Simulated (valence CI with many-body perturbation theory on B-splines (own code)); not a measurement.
# Ds LXX: input, log and results

Method: valence CI with perturbative core correlation (CI+MBPT): five valence electrons over a frozen Dirac-Fock core [Kr], radial functions for each j: 7 s, 7 p, 8 d, 6 f, 4 g, 1 h, with the one-electron correlation potential Σ1 (screened to all orders), the two-electron term Σ2, the three-electron term Σ3, Breit, model QED; selected single and double excitations, second order for the rest, scaled by the run's own slope (own B-spline code, finite nucleus).

Command, and the settings that its task file holds:

```sh
python run_cv.py task.json out
```

```
atom Ds  Z=110  mass_number=282  rms_radius_fm=6.0522
core [Kr]
valence 4d5
avg = 1
basis = M
beyond = 1
breit = 1
cap = 32000
capref = 2200
cscale = 1
de = 0.0
dress = 0
eps = 2e-08
extrap = 1
h = 0.27
hh = 1
l2 = 3
lcore = 6
maxit = 60
n2 = 5
natural = 1
nlev = 190
nno = [4, 4, 5, 4, 3, 1]
nroot = 40
nsp = [3, 3, 3, 2, 1, 0]
pt2 = 1
qed = 1
rpa = 1
s1 = 1
s2 = 1
s3 = 1
screen = 1
tol = 2e-05
whole = 1
```

**Question.** Roughly how long does this run take on one core of Intel(R) Xeon(R) Processor @ 2.30GHz, and how much memory?

**Answer.** 3 min on 1 thread of Intel(R) Xeon(R) Processor @ 2.30GHz, with other jobs on the host, peak memory 1.3 GiB.

Log. The first blocks belong to the next ion, which gives the ionisation energy. Fields: 2J, parity (1 odd), roots, reference size, generating configurations, candidates as configurations/state functions, variational space P, stored matrix elements, Davidson steps; e2 is the range of second-order energies in hartree. The first line gives the box (bohr), its intervals, the orbitals and the steps of their self-consistent field. Window is the range of levels sought, series limit the energy at which the first omitted orbital would enter, core excitation an estimate of the first excitation out of the core, left out the lowest levels not solved, and shifts from estimates the range by which levels moved from their first estimate, all in cm⁻¹.

```
rmax 2.1 intervals 55 orbitals 59 references ['4d5', '4d4 4f', '4d3 4f2', '4d4 5s', '4d2 4f3'] scf 4 t 0.8
2J=0 par=0 roots 2 ref 26 generators 4 cand 4063/7974 P 1369/2552 nnz 1.2e+06 it 4
2J=0 par=0 roots 2 ref 26 generators 8 cand 6612/16647 P 1904/3786 nnz 2.3e+06 it 4
   second order: generators 11 cand 9067/23254 e2 -0.00003 -0.00001
reference levels 1532, estimated 207, window 3986369 1/cm; series limit 24775032, core excitation 2491481
2J=5 par=0 roots 10 ref 183 generators 11 cand 12987/429610 P 466/6400 nnz 8.9e+06 it 5
2J=5 par=0 roots 10 ref 183 generators 16 cand 12724/425869 P 1990/27376 nnz 1.3e+08 it 7
   second order: generators 18 cand 13558/484913 e2 -0.00075 -0.00040
2J=7 par=0 roots 7 ref 192 generators 7 cand 11349/429883 P 362/6395 nnz 1e+07 it 4
2J=7 par=0 roots 7 ref 192 generators 11 cand 12774/474510 P 1526/25026 nnz 1.3e+08 it 6
   second order: generators 13 cand 13182/536325 e2 -0.00094 -0.00068
2J=11 par=0 roots 3 ref 150 generators 5 cand 9478/361130 P 499/6399 nnz 9.9e+06 it 4
2J=11 par=0 roots 3 ref 150 generators 10 cand 12360/420023 P 1973/25630 nnz 1.3e+08 it 6
   second order: generators 12 cand 10886/400792 e2 -0.00031 -0.00026
2J=3 par=0 roots 7 ref 141 generators 9 cand 11308/290581 P 517/6400 nnz 9.4e+06 it 5
2J=3 par=0 roots 7 ref 141 generators 11 cand 12643/321173 P 2221/26385 nnz 1.3e+08 it 7
   second order: generators 15 cand 13283/358940 e2 -0.00034 -0.00023
2J=9 par=0 roots 5 ref 181 generators 7 cand 11239/426452 P 402/6396 nnz 1e+07 it 5
2J=9 par=0 roots 5 ref 181 generators 10 cand 12636/468957 P 1615/25110 nnz 1.3e+08 it 7
   second order: generators 12 cand 11423/450243 e2 -0.00085 -0.00049
2J=1 par=0 roots 4 ref 77 generators 8 cand 11044/155500 P 937/6398 nnz 8.9e+06 it 4
2J=1 par=0 roots 4 ref 77 generators 11 cand 12084/170426 P 2858/20589 nnz 6.2e+07 it 5
   second order: generators 13 cand 11735/182080 e2 -0.00010 -0.00007
2J=13 par=0 roots 1 ref 112 generators 2 cand 7166/242225 P 552/6387 nnz 1.1e+07 it 4
2J=13 par=0 roots 1 ref 112 generators 4 cand 10078/324205 P 1611/19219 nnz 8.3e+07 it 5
   second order: generators 5 cand 9846/323883 e2 -0.00013 -0.00013
2J=5 par=1 roots 5 ref 61 generators 6 cand 9861/262434 P 402/6378 nnz 8.1e+06 it 5
2J=5 par=1 roots 5 ref 61 generators 9 cand 11980/339437 P 1772/28773 nnz 1.4e+08 it 7
   second order: generators 11 cand 13717/480311 e2 -0.00094 -0.00024
2J=7 par=1 roots 5 ref 63 generators 7 cand 11409/371577 P 381/6396 nnz 7.7e+06 it 6
...
2J=9 par=1 roots 4 ref 54 generators 9 cand 12687/438458 P 1543/28978 nnz 1.2e+08 it 7
   second order: generators 13 cand 19122/853322 e2 -0.00205 -0.00090
2J=13 par=1 roots 2 ref 28 generators 4 cand 6771/155784 P 520/6399 nnz 7.2e+06 it 4
2J=13 par=1 roots 2 ref 28 generators 9 cand 11931/317270 P 2173/30965 nnz 1.4e+08 it 5
   second order: generators 12 cand 17924/653232 e2 -0.00070 -0.00047
2J=1 par=1 roots 3 ref 27 generators 4 cand 7100/85140 P 711/6396 nnz 6.6e+06 it 5
2J=1 par=1 roots 3 ref 27 generators 10 cand 13865/184595 P 3259/31978 nnz 1.3e+08 it 9
   second order: generators 13 cand 15862/246524 e2 -0.00026 -0.00010
left out: unestimated 5759754, estimated 4397120, shifts from estimates -608 to 109
operators 2.5
```

The Davidson iterations converged.

The last digits are not significant, and no measured levels were compared; by estimate large intervals hold to a few tenths of a per cent, small ones and those within an open d or f shell to about a per cent. Excitations out of the core, of the other parity, are not computed and may begin above about 247 eV (a cautious bound); beyond it only levels of the ground parity were kept, without lifetimes.

* Valence energy: -987.2487 hartree
* Ionisation energy: 5058.3 eV (NIST: 5060 ± 50 eV (theoretical))
* Reference configurations for the orbitals: 4d5, 4d4 4f, 4d3 4f2, 4d4 5s, 4d2 4f3
* Radial orbitals: 59
* Box radius: 2.133 bohr
* Largest variational space: 31978
* Lowest levels: (4d3/2^4 4d5/2) J=5/2 0, (4d3/2^3 4d5/2^2) J=5/2 [a] 1080600, (4d3/2^3 4d5/2^2) J=7/2 [a] 1140800, (4d3/2^3 4d5/2^2) J=11/2 1152000, (4d3/2^3 4d5/2^2) J=3/2 [a] 1152100, (4d3/2^3 4d5/2^2) J=9/2 1182100, (4d3/2^3 4d5/2^2) J=5/2 [b] 1204900, (4d3/2^3 4d5/2^2) J=7/2 [b] 1225500, (4d3/2^3 4d5/2^2) J=1/2 1234500, (4d3/2^3 4d5/2^2) J=3/2 [b] 1333900, (4d3/2^2 4d5/2^3) J=5/2 [a] 2213400, (4d3/2^2 4d5/2^3) J=7/2 [a] 2265200, (4d3/2^2 4d5/2^3) J=11/2 2270600, (4d3/2^2 4d5/2^3) J=9/2 [a] 2279600 cm⁻¹

Levels are named by their leading jj configuration (3d3/2^4 stands for four electrons in 3d with j = 3/2), which in mixed levels can hold well under half, so a name can repeat and another be missing. Letters in brackets count levels of one name in rising energy.
